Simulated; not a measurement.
All-electron atom: Gd II in [Xe] 4f8 6s1 (not the ground configuration). Calculated with a radial shooting solver on a logarithmic mesh with Libxc functionals: scalar-relativistic Kohn-Sham, LDA (Slater exchange, Perdew-Wang correlation), spin-polarised, spherical densities, finite nucleus; open shells are filled with parallel spins first (spin-orbit coupling, left out, can overturn this in heavy ions); Fermi nuclear charge, rms radius 5.1569 fm.

Normalised radial functions P(r) = r R(r), r in bohr:

r,5p down,6s down
0.003652,0.0084,0.0362
0.004251,0.0109,0.0396
0.004949,0.0140,0.0429
0.005761,0.0180,0.0460
0.006707,0.0231,0.0487
0.007871,0.0299,0.0509
0.009163,0.0380,0.0519
0.01067,0.0480,0.0517
0.01242,0.0602,0.0497
0.01446,0.0748,0.0456
0.01683,0.0918,0.0388
0.01975,0.1124,0.0285
0.02299,0.1339,0.0155
0.02677,0.1564,-0.0005
0.03116,0.1781,-0.0189
0.03628,0.1967,-0.0385
0.04257,0.2090,-0.0583
0.04956,0.2095,-0.0735
0.0577,0.1944,-0.0820
0.06717,0.1594,-0.0804
0.07819,0.1020,-0.0662
0.09103,0.0230,-0.0383
0.1068,-0.0769,0.0036
0.1244,-0.1748,0.0492
0.1448,-0.2569,0.0909
0.1685,-0.3009,0.1166
0.1962,-0.2865,0.1154
0.2284,-0.2024,0.0811
0.2681,-0.0447,0.0129
0.3121,0.1431,-0.0672
0.3633,0.3213,-0.1380
0.4229,0.4365,-0.1737
0.4923,0.4444,-0.1556
0.5778,0.3173,-0.0761
0.6726,0.0854,0.0391
0.783,-0.2075,0.1608
0.9116,-0.5001,0.2530
1.061,-0.7351,0.2864
1.235,-0.8733,0.2463
1.45,-0.9001,0.1281
1.688,-0.8257,-0.0358
1.965,-0.6849,-0.2192
2.287,-0.5149,-0.3885
2.663,-0.3500,-0.5148
3.1,-0.2138,-0.5795
3.638,-0.1122,-0.5765
4.235,-0.0533,-0.5144
4.93,-0.0218,-0.4130
5.74,-0.0075,-0.2959
6.682,-0.0021,-0.1870
7.779,-0.0005,-0.1026
9.129,-0.0001,-0.0459
10.63,0.0000,-0.0178
12.37,0.0000,-0.0056

5p down: eigenvalue -29.519 eV, 3 radial nodes at r = 0.0946, 0.278, 0.704 bohr, <r> = 1.62 bohr, 90 % of the charge inside 2.38 bohr. 6s down (empty): eigenvalue -8.239 eV, 5 radial nodes at r = 0.0267, 0.106, 0.275, 0.641, 1.64 bohr, <r> = 3.83 bohr, 90 % of the charge inside 5.59 bohr.

Run time: the run behind this took 0.29 s of wall time on one thread (processor not recorded).
